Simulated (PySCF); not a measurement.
Isomers of C8H11P, one conformer each; single-point electronic energies without zero-point terms and without any empirical dispersion term.

All values: PBE0/pcSseg-1 (PySCF, non-relativistic), each on one gas-phase PBE0-D3(BJ)/def2-SVP geometry that isn't relaxed in the solvent. The solvent is an IEF-PCM continuum (van der Waals radii × 1.2). Specific hydrogen bonds and non-electrostatic terms are outside this model.

```json
{"isomer": "`CC(C)c1ccccp1`", "relative energy, gas (kcal/mol)": "0.0", "dipole (D)": "1.47"}
{"isomer": "`C=Cc1c[pH]c(C)c1C`", "relative energy, gas (kcal/mol)": "26.7", "dipole (D)": "1.22"}
{"isomer": "`C1CP(C(=C1)C)CC#C`", "relative energy, gas (kcal/mol)": "49.3", "dipole (D)": "1.70"}
```

Task: How do the relative energies look in cyclohexane (ε = 2.017)?

Result: 
```
             isomer  relative energy, solvent (kcal/mol)  E(solvent) − E(gas) (kcal/mol)  dipole in solvent (D)
    `CC(C)c1ccccp1`                                  0.0                            -1.2                   1.72
`C=Cc1c[pH]c(C)c1C`                                 26.4                            -1.5                   1.38
`C1CP(C(=C1)C)CC#C`                                 48.5                            -2.0                   2.00
```

The order is unchanged. Conformers: `[CH3:1][CH:2]([CH3:3])[c:4]1[cH:5][cH:6][cH:7][cH:8][p:9]1` with C1–C2–C4–C5 -122°; `[CH2:1]=[CH:2][c:3]1[cH:4][pH:5][c:6]([CH3:7])[c:8]1[CH3:9]` with C1–C2–C3–C4 -28°; `[CH:1]#[C:2][CH2:3][P:4]1[CH2:5][CH2:6][CH:7]=[C:8]1[CH3:9]` with C2–C3–P4–C5 -165°, C3–P4–C5–C6 82°, P4–C5–C6–C7 20°, C5–C6–C7–C8 -15°, C3–P4–C8–C7 -90°. `C1CP(C(=C1)C)CC#C` gains most from the continuum, and it has the largest gas-phase dipole. The gains span 0.8 kcal/mol, the gas-phase energies 49.3 kcal/mol.

Run times: 6 timed runs behind this (PBE0/pcSseg-1 NMR shielding; inputs of 20 atoms) took 39 to 67 s of wall time each (median 40 s), on one thread of Arm Neoverse V1 or Arm Neoverse V2. The hosts were shared, so the times are rough.
